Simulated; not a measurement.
## Molecular dynamics of BClFH2N

Input:

```yaml
crystal:
  periodic: [false, false, false]
  atoms:
    - { symbol: B, position_ang: [-0.048493, -0.037868, -0.059174] }
    - { symbol: F, position_ang: [-0.000152, -0.434646, 1.220599] }
    - { symbol: Cl, position_ang: [1.473158, 0.432652, -0.855979] }
    - { symbol: "N", position_ang: [-1.267162, 0.003786, -0.747668] }
    - { symbol: H, position_ang: [-2.145998, -0.262819, -0.303965] }
    - { symbol: H, position_ang: [-1.345453, 0.298895, -1.718813] }
basis:
  gaussian: { orbitals: def2-SVP }
hamiltonian:
  xc: pbe
md:
  timestep: 0.5
  n_steps: 100
  ensemble: nve
  temperature: 300.0
  initial_velocities: maxwell_boltzmann
  seed: 168423
```

Command:

```bash
$ dft run input.yaml --threads 1 --pin off --max-ram 2048MiB --backend cpu --events-out ev --progress --plain --runs-dir out
```

It starts from a relaxed structure.

Output, in part (one step line in 2, the closing report, with atoms numbered from 0):

```
md step     0: t =     0.00 fs  T =   300.0 K  F+E_penalty+E_count = -17424.30484286 eV  E_kin = 0.155112 eV  conserved = -17424.14973086 eV  (26 SCF iters)
md step     2: t =     1.00 fs  T =   293.0 K  F+E_penalty+E_count = -17424.30122741 eV  E_kin = 0.151516 eV  conserved = -17424.14971153 eV  (29 SCF iters)
md step     4: t =     2.00 fs  T =   273.7 K  F+E_penalty+E_count = -17424.29119758 eV  E_kin = 0.141516 eV  conserved = -17424.14968200 eV  (29 SCF iters)
md step     6: t =     3.00 fs  T =   245.5 K  F+E_penalty+E_count = -17424.27659687 eV  E_kin = 0.126936 eV  conserved = -17424.14966119 eV  (28 SCF iters)
md step     8: t =     4.00 fs  T =   211.5 K  F+E_penalty+E_count = -17424.25897688 eV  E_kin = 0.109342 eV  conserved = -17424.14963521 eV  (28 SCF iters)
md step    10: t =     5.00 fs  T =   175.4 K  F+E_penalty+E_count = -17424.24027129 eV  E_kin = 0.090681 eV  conserved = -17424.14958997 eV  (28 SCF iters)
md step    12: t =     6.00 fs  T =   142.9 K  F+E_penalty+E_count = -17424.22345318 eV  E_kin = 0.073909 eV  conserved = -17424.14954409 eV  (29 SCF iters)
md step    14: t =     7.00 fs  T =   119.6 K  F+E_penalty+E_count = -17424.21139200 eV  E_kin = 0.061863 eV  conserved = -17424.14952933 eV  (29 SCF iters)
md step    16: t =     8.00 fs  T =   107.3 K  F+E_penalty+E_count = -17424.20502462 eV  E_kin = 0.055474 eV  conserved = -17424.14955054 eV  (29 SCF iters)
md step    18: t =     9.00 fs  T =   103.5 K  F+E_penalty+E_count = -17424.20307490 eV  E_kin = 0.053493 eV  conserved = -17424.14958195 eV  (27 SCF iters)
md step    20: t =    10.00 fs  T =   104.4 K  F+E_penalty+E_count = -17424.20355898 eV  E_kin = 0.053957 eV  conserved = -17424.14960242 eV  (28 SCF iters)
md step    22: t =    11.00 fs  T =   107.2 K  F+E_penalty+E_count = -17424.20505703 eV  E_kin = 0.055437 eV  conserved = -17424.14962040 eV  (28 SCF iters)
md step    24: t =    12.00 fs  T =   109.6 K  F+E_penalty+E_count = -17424.20631435 eV  E_kin = 0.056664 eV  conserved = -17424.14965031 eV  (29 SCF iters)
md step    26: t =    13.00 fs  T =   108.0 K  F+E_penalty+E_count = -17424.20553493 eV  E_kin = 0.055859 eV  conserved = -17424.14967570 eV  (29 SCF iters)
md step    28: t =    14.00 fs  T =    99.9 K  F+E_penalty+E_count = -17424.20132006 eV  E_kin = 0.051654 eV  conserved = -17424.14966627 eV  (29 SCF iters)
md step    30: t =    15.00 fs  T =    86.4 K  F+E_penalty+E_count = -17424.19431862 eV  E_kin = 0.044696 eV  conserved = -17424.14962235 eV  (28 SCF iters)
md step    32: t =    16.00 fs  T =    72.8 K  F+E_penalty+E_count = -17424.18719052 eV  E_kin = 0.037615 eV  conserved = -17424.14957577 eV  (29 SCF iters)
md step    34: t =    17.00 fs  T =    64.3 K  F+E_penalty+E_count = -17424.18277590 eV  E_kin = 0.033224 eV  conserved = -17424.14955209 eV  (28 SCF iters)
md step    36: t =    18.00 fs  T =    63.9 K  F+E_penalty+E_count = -17424.18259548 eV  E_kin = 0.033048 eV  conserved = -17424.14954721 eV  (30 SCF iters)
md step    38: t =    19.00 fs  T =    72.5 K  F+E_penalty+E_count = -17424.18703745 eV  E_kin = 0.037493 eV  conserved = -17424.14954476 eV  (30 SCF iters)
md step    40: t =    20.00 fs  T =    90.3 K  F+E_penalty+E_count = -17424.19621684 eV  E_kin = 0.046668 eV  conserved = -17424.14954933 eV  (30 SCF iters)
md step    42: t =    21.00 fs  T =   116.3 K  F+E_penalty+E_count = -17424.20970545 eV  E_kin = 0.060124 eV  conserved = -17424.14958156 eV  (28 SCF iters)
md step    44: t =    22.00 fs  T =   146.6 K  F+E_penalty+E_count = -17424.22544646 eV  E_kin = 0.075809 eV  conserved = -17424.14963700 eV  (27 SCF iters)
md step    46: t =    23.00 fs  T =   174.9 K  F+E_penalty+E_count = -17424.24008827 eV  E_kin = 0.090410 eV  conserved = -17424.14967876 eV  (29 SCF iters)
md step    48: t =    24.00 fs  T =   196.1 K  F+E_penalty+E_count = -17424.25108672 eV  E_kin = 0.101403 eV  conserved = -17424.14968370 eV  (29 SCF iters)
md step    50: t =    25.00 fs  T =   209.6 K  F+E_penalty+E_count = -17424.25803242 eV  E_kin = 0.108363 eV  conserved = -17424.14966937 eV  (29 SCF iters)
md step    52: t =    26.00 fs  T =   216.6 K  F+E_penalty+E_count = -17424.26165741 eV  E_kin = 0.111992 eV  conserved = -17424.14966514 eV  (28 SCF iters)
md step    54: t =    27.00 fs  T =   217.5 K  F+E_penalty+E_count = -17424.26215189 eV  E_kin = 0.112480 eV  conserved = -17424.14967195 eV  (28 SCF iters)
md step    56: t =    28.00 fs  T =   211.6 K  F+E_penalty+E_count = -17424.25908441 eV  E_kin = 0.109420 eV  conserved = -17424.14966479 eV  (27 SCF iters)
md step    58: t =    29.00 fs  T =   199.6 K  F+E_penalty+E_count = -17424.25281597 eV  E_kin = 0.103184 eV  conserved = -17424.14963224 eV  (29 SCF iters)
md step    60: t =    30.00 fs  T =   184.7 K  F+E_penalty+E_count = -17424.24511888 eV  E_kin = 0.095519 eV  conserved = -17424.14960017 eV  (29 SCF iters)
md step    62: t =    31.00 fs  T =   170.6 K  F+E_penalty+E_count = -17424.23780677 eV  E_kin = 0.088213 eV  conserved = -17424.14959371 eV  (29 SCF iters)
md step    64: t =    32.00 fs  T =   158.1 K  F+E_penalty+E_count = -17424.23135958 eV  E_kin = 0.081760 eV  conserved = -17424.14959922 eV  (29 SCF iters)
md step    66: t =    33.00 fs  T =   147.1 K  F+E_penalty+E_count = -17424.22564905 eV  E_kin = 0.076060 eV  conserved = -17424.14958861 eV  (29 SCF iters)
md step    68: t =    34.00 fs  T =   139.0 K  F+E_penalty+E_count = -17424.22143451 eV  E_kin = 0.071869 eV  conserved = -17424.14956514 eV  (28 SCF iters)
md step    70: t =    35.00 fs  T =   136.5 K  F+E_penalty+E_count = -17424.22013095 eV  E_kin = 0.070573 eV  conserved = -17424.14955761 eV  (29 SCF iters)
md step    72: t =    36.00 fs  T =   140.4 K  F+E_penalty+E_count = -17424.22215688 eV  E_kin = 0.072579 eV  conserved = -17424.14957826 eV  (29 SCF iters)
md step    74: t =    37.00 fs  T =   148.2 K  F+E_penalty+E_count = -17424.22622535 eV  E_kin = 0.076620 eV  conserved = -17424.14960570 eV  (28 SCF iters)
md step    76: t =    38.00 fs  T =   156.6 K  F+E_penalty+E_count = -17424.23057709 eV  E_kin = 0.080963 eV  conserved = -17424.14961394 eV  (29 SCF iters)
md step    78: t =    39.00 fs  T =   164.2 K  F+E_penalty+E_count = -17424.23450158 eV  E_kin = 0.084892 eV  conserved = -17424.14960937 eV  (28 SCF iters)
md step    80: t =    40.00 fs  T =   171.0 K  F+E_penalty+E_count = -17424.23805793 eV  E_kin = 0.088439 eV  conserved = -17424.14961934 eV  (29 SCF iters)
md step    82: t =    41.00 fs  T =   175.9 K  F+E_penalty+E_count = -17424.24061370 eV  E_kin = 0.090968 eV  conserved = -17424.14964566 eV  (29 SCF iters)
md step    84: t =    42.00 fs  T =   176.2 K  F+E_penalty+E_count = -17424.24077428 eV  E_kin = 0.091116 eV  conserved = -17424.14965808 eV  (28 SCF iters)
md step    86: t =    43.00 fs  T =   170.9 K  F+E_penalty+E_count = -17424.23800579 eV  E_kin = 0.088365 eV  conserved = -17424.14964125 eV  (29 SCF iters)
md step    88: t =    44.00 fs  T =   162.1 K  F+E_penalty+E_count = -17424.23343587 eV  E_kin = 0.083820 eV  conserved = -17424.14961605 eV  (29 SCF iters)
md step    90: t =    45.00 fs  T =   152.9 K  F+E_penalty+E_count = -17424.22864590 eV  E_kin = 0.079038 eV  conserved = -17424.14960743 eV  (28 SCF iters)
md step    92: t =    46.00 fs  T =   144.3 K  F+E_penalty+E_count = -17424.22424471 eV  E_kin = 0.074634 eV  conserved = -17424.14961031 eV  (28 SCF iters)
md step    94: t =    47.00 fs  T =   136.5 K  F+E_penalty+E_count = -17424.22018177 eV  E_kin = 0.070584 eV  conserved = -17424.14959785 eV  (26 SCF iters)
md step    96: t =    48.00 fs  T =   130.9 K  F+E_penalty+E_count = -17424.21723048 eV  E_kin = 0.067665 eV  conserved = -17424.14956577 eV  (29 SCF iters)
md step    98: t =    49.00 fs  T =   130.9 K  F+E_penalty+E_count = -17424.21721466 eV  E_kin = 0.067668 eV  conserved = -17424.14954709 eV  (29 SCF iters)
md step   100: t =    50.00 fs  T =   138.5 K  F+E_penalty+E_count = -17424.22116843 eV  E_kin = 0.071600 eV  conserved = -17424.14956825 eV  (27 SCF iters)
Total energy: -17424.22119530 eV, -640.3283183658 hartree
Atom 0 at    -0.082973    -0.040739    -0.047258 Å, force     1.751216     0.372930    -0.215681 eV/Å
Atom 1 at     0.004378    -0.438242     1.219080 Å, force    -0.172520    -0.099962     0.271900 eV/Å
Atom 2 at     1.480622     0.433082    -0.859473 Å, force    -0.589935    -0.128088     0.283325 eV/Å
Atom 3 at    -1.275206     0.039117    -0.738521 Å, force    -0.715609    -0.430581    -0.273630 eV/Å
Atom 4 at    -2.062368    -0.495283    -0.376212 Å, force    -0.316542     0.097812     0.113820 eV/Å
Atom 5 at    -1.295409     0.123830    -1.749966 Å, force     0.043389     0.187889    -0.179735 eV/Å
Dipole moment:    -0.555145    -0.145324    -0.276455 e Å
```

All steps were run. The conserved energy stayed within 0.034 meV per atom of its start (net change 0.027 meV per atom), so the integration is sound. A run of 0.05 ps of so small a system gives no equilibrium averages.

The same pairs are bonded in the first frame and the last. Pairs count as bonded within 1.25 times the sum of covalent radii (0.12 Å more for H–H).

Last frame:

```xyz
6
Properties=species:S:1:pos:R:3
B -0.083 -0.041 -0.047
F 0.004 -0.438 1.219
Cl 1.481 0.433 -0.860
N -1.275 0.039 -0.739
H -2.062 -0.495 -0.376
H -1.295 0.124 -1.750
```

The run took 4.4 min on 1 thread of AMD EPYC 7R43 64-Core Processor (Zen 3), with other jobs on the host, peak memory 0.13 GiB.
